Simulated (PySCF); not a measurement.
Species: C3H4F3OP.
Atom-mapped SMILES: `[O:1]=[P@@H:2]1[CH2:3][C@H:4]1[C:5]([F:6])([F:7])[F:8]`

Geometry (GFN2-xTB, Å), atoms numbered from 1 in this order:
```xyz
12
C3H4F3OP angstrom
O     -1.728    2.118    0.776
P     -0.738    1.372    0.007
C     -1.042   -0.235   -0.748
C     -0.145   -0.263    0.533
C      1.268   -0.675    0.292
F      1.386   -1.976   -0.025
F      2.055   -0.474    1.357
F      1.816    0.010   -0.727
H      0.285    2.046   -0.618
H     -2.030   -0.661   -0.625
H     -0.552   -0.533   -1.663
H     -0.573   -0.729    1.414
```

Definitions: NICS(0) = −σiso at the ring centroid; NICS(1) = −σiso and NICS(1)zz = −σzz at ±1 Å along the ring normal z. Level: GIAO PBE0/pcSseg-1 (PySCF, non-relativistic, gas phase) on the GFN2-xTB geometry, one conformer.

Ring bond lengths (Å), with Mayer bond orders in brackets: P2–C3 1.801 (0.90), C3–C4 1.564 (0.86), C4–P2 1.817 (0.82).

**Question.** Give the NICS values of each ring in ppm.

**Answer.** 
```csv
ring,type,NICS(0),"NICS(1), two faces","NICS(1)zz, two faces",rms pucker (Å),"centre to ring atoms, mean (Å)"
P2–C3–C4,3-membered ring with P; formal bonds all single,-22.6,-8.8 / -4.5,-17.6 / -9.5,0.00,1.00
```

**Question.** What can be read from them?

**Answer.** 
- P2–C3–C4: mean NICS(1)zz -13.6 ppm, shielded. P2, C3, C4 have four or more neighbours, so the value isn't read as a sign of a π ring current. The two faces differ by 8.1 ppm, so no symmetry operation interchanges them. NICS(0) lies 16 ppm below the mean NICS(1).

**Question.** What are the shieldings of the ring atoms and their hydrogens in the same run (means over atoms taken as equivalent)?

**Answer.** 
```
atoms                     environment  σ isotropic (ppm)
   P2           phosphoryl phosphorus              415.2
   C3  sp3 carbon bound to phosphorus              172.6
   C4  sp3 carbon bound to phosphorus              162.8
   H9                    P–H hydrogen              24.67
  H10              methylene hydrogen              29.57
  H11              methylene hydrogen              30.45
  H12                methine hydrogen              29.14
```

Run time: the PBE0/pcSseg-1 NMR shielding run behind this (12 atoms in its input) took 22 s of wall time on one thread of Arm Neoverse V2, with a peak memory of 0.73 GiB. The host was shared with other jobs, which can slow a run.
